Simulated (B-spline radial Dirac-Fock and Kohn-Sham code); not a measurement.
Widths and yields of inner-shell holes in Cm⁷⁺

System: curium as Cm⁷⁺, configuration 1s2 2s2 2p6 3s2 3p6 3d10 4s2 4p6 4d10 4f14 5s2 5p6 5d10 5f5 6s2 6p4.

These are calculated numbers from an atomic code on a B-spline grid; the model is a relativistic independent-particle model: LDA orbitals of the hole state, radiative multipoles to third order, Auger rates from the Coulomb interaction with a continuum orbital, Dirac-Fock energies.

Partial widths are in eV. Coster-Kronig decay leaves a hole in the same principal shell; its rates are the weakest part of the model, often 1.5 to 2.5 times too large and more for N holes. Holes without an open Auger channel, or with an unreliable SCF state, are not listed.

```tsv
hole	radiative	Auger	Coster-Kronig	total	fluorescence yield	lifetime (fs)
K (1s)	108	2.22	0	110	0.980	0.00599
L1 (2s)	3.06	2.31	11.5	16.9	0.181	0.0390
L2 (2p1/2)	5.25	3.14	2.53	10.9	0.481	0.0603
L3 (2p3/2)	4.37	4.82	0	9.19	0.476	0.0717
M1 (3s)	0.150	1.75	17.8	19.7	0.00764	0.0335
M2 (3p1/2)	0.162	1.85	13.4	15.4	0.0105	0.0427
M3 (3p3/2)	0.182	2.67	8.23	11.1	0.0165	0.0594
M4 (3d3/2)	0.240	3.67	0.109	4.01	0.0597	0.164
M5 (3d5/2)	0.221	3.94	0	4.16	0.0530	0.158
N1 (4s)	0.00938	0.510	10.1	10.6	0.000882	0.0619
N2 (4p1/2)	0.0116	0.540	7.77	8.32	0.00140	0.0791
N3 (4p3/2)	0.00819	0.620	6.67	7.30	0.00112	0.0902
N4 (4d3/2)	0.00533	0.752	4.18	4.93	0.00108	0.133
N5 (4d5/2)	0.00409	0.850	4.59	5.44	0.000752	0.121
N6 (4f5/2)	0.000189	0.321	0	0.321	0.000588	2.05
N7 (4f7/2)	0.000170	0.286	0	0.287	0.000593	2.30
```
